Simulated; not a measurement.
Someone proposes this structure and relaxes it. HfBr4, start shape: seesaw.

```xyz
5

Hf    -0.2861    -0.4955     0.0000
Br    -0.2861    -0.4955     2.8608
Br    -0.2861    -0.4955    -2.8608
Br     2.5747    -0.4955     0.0000
Br    -1.7165     1.9820     0.0000
```
Charge 0, spin multiplicity 1.

Question: Does this structure survive relaxation with B3LYP (VWN5)/def2-TZVP with def2 ECPs, restricted, and what comes out?

Answer: After 10 energy evaluations the energy has fallen by 370.6 kJ/mol and the intended bonds are there, in a shape that is tetrahedral. The end point (Td): minimum.

Final geometry:
```xyz
5

Hf     0.0000     0.0000     0.0000
Br    -0.7190    -1.2453     2.0338
Br    -0.7190    -1.2453    -2.0338
Br     2.4802     0.2284     0.0000
Br    -1.0424     2.2622     0.0000
```

Spin–orbit coupling is left out, which matters for heavy atoms. Bonds are judged by distance (1.2 times the sum of covalent radii, 1.32 for bridging hydrogen, 1.5 where pieces are held stiffly; atoms across a flat four-ring of two O, N, S or halogen bridges, and doubly bridged s-block atoms, are not joined).
